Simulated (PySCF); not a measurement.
Species: Cu(py)Br, C₅H₅BrCuN (singlet state).
Structure used (PBE0-D3(BJ)/def2-SVP), in Å, numbered top down from 1:
```xyz
13
C5H5BrCuN angstrom
Cu    -0.1911    0.1902   -2.7817
N     -0.0570    0.0569   -0.8762
C      0.7712   -0.8333   -0.3081
C      0.8954   -0.9615    1.0694
C      0.1330   -0.1367    1.8926
C     -0.7263    0.7871    1.3030
C     -0.7917    0.8519   -0.0830
H      1.3512   -1.4615   -0.9884
H      1.5830   -1.7008    1.4836
H      0.2078   -0.2130    2.9798
H     -1.3439    1.4553    1.9053
H     -1.4528    1.5624   -0.5847
Br    -0.3481    0.3508   -4.9894
```

Computed, not measured: TDDFT CAM-B3LYP/def2-SVPD, vertical, gas phase, core orbitals frozen in the response in PySCF. The CAM-B3LYP/def2-SVPD calculation is non-relativistic and has no spin–orbit coupling, an omission that weighs most on bromine.

Kohn–Sham orbitals with the atoms that hold most of them (Löwdin shares over 4%, at most four atoms; ? is withheld):

```tsv
orbital	ε (eV)	atoms
HOMO-3	-9.21	Cu1 98%
HOMO-2	-8.17	Cu1 64%, Br13 30%
HOMO-1	-7.63	?
HOMO	?	Br13 78%, Cu1 20%
LUMO	-1.26	?
LUMO+1	-0.63	C4 19%, C6 19%, C7 18%, C3 18%
LUMO+2	0.39	Cu1 37%, C4 8%, C6 8%, C5 7%
```

Q: Give the leading atoms of the LUMO.

A: C5 (bonded to 2 C and H) 24%; N2 (bonded to 2 C and Cu) 22%; C3 (bonded to C, N and H) 12%; C7 (bonded to C, N and H) 12%. By element: carbon 48% or more, nitrogen 22%.

Q: Give the leading atoms of the HOMO-1.

A: Br13 (bonded to Cu) 80%; Cu1 (bonded to Br and N) 19%.

Q: What is the HOMO energy, and the HOMO–LUMO gap?

A: ε(HOMO) = -7.59 eV; the gap is 6.33 eV (0.2325 hartree).

Q: The HOMO–LUMO gap is 6.33 eV. Where does the response calculation put the lowest singlet, and from which orbitals?

A: S1 is at 4.04 eV (f = 0.0018), 2.28 eV below the gap, made of HOMO-2→LUMO (88%), HOMO-5→LUMO (9%). Its leading pair isn't HOMO and LUMO; the energies of that pair differ by 6.90 eV. 

Q: Give energy, strength and leading configuration of S1, S2, S3, S7 and S8, and follow the Löwdin shares of the leading atoms from the occupied to the empty orbital.

A: 
- S1 (4.04 eV, f 0.0018), HOMO-2→LUMO (88%): Cu1 64% → at most 13%, Br13 30% → at most 13%, C5 at most 4% → 24%, N2 at most 4% → 22%; the Löwdin share of copper is 64% in HOMO-2 and at most 13% in LUMO
- S2 (4.19 eV, f 0.0000), HOMO-1→LUMO (87%): Br13 80% → at most 13%, Cu1 19% → at most 13%, C5 at most 2% → 24%, N2 at most 2% → 22%; the Löwdin share of copper is 19% in HOMO-1 and at most 13% in LUMO
- S3 (4.23 eV, f 0.095), HOMO→LUMO (88%): Br13 78% → at most 13%, Cu1 20% → at most 13%, C5 at most 3% → 24%, N2 at most 3% → 22%; the Löwdin share of copper is 20% in HOMO and at most 13% in LUMO
- S7 (4.94 eV, f 0.0000), HOMO-2→LUMO+1 (90%): Cu1 64% → at most 18%, Br13 30% → at most 18%, C4 at most 4% → 19%, C6 at most 4% → 19%; the Löwdin share of copper is 64% in HOMO-2 and at most 18% in LUMO+1
- S8 (5.03 eV, f 0.0003), HOMO-1→LUMO+1 (93%): Br13 80% → at most 18%, Cu1 19% → at most 18%, C4 at most 2% → 19%, C6 at most 2% → 19%; the Löwdin share of copper is 19% in HOMO-1 and at most 18% in LUMO+1

Löwdin shares depend on the basis, the more so with diffuse functions.

Time: 4.0 min of wall time (with the writing of density and orbital grids); peak memory 1.4 GiB. Hardware: an Intel Xeon at 2.50 GHz with one thread (shared host).
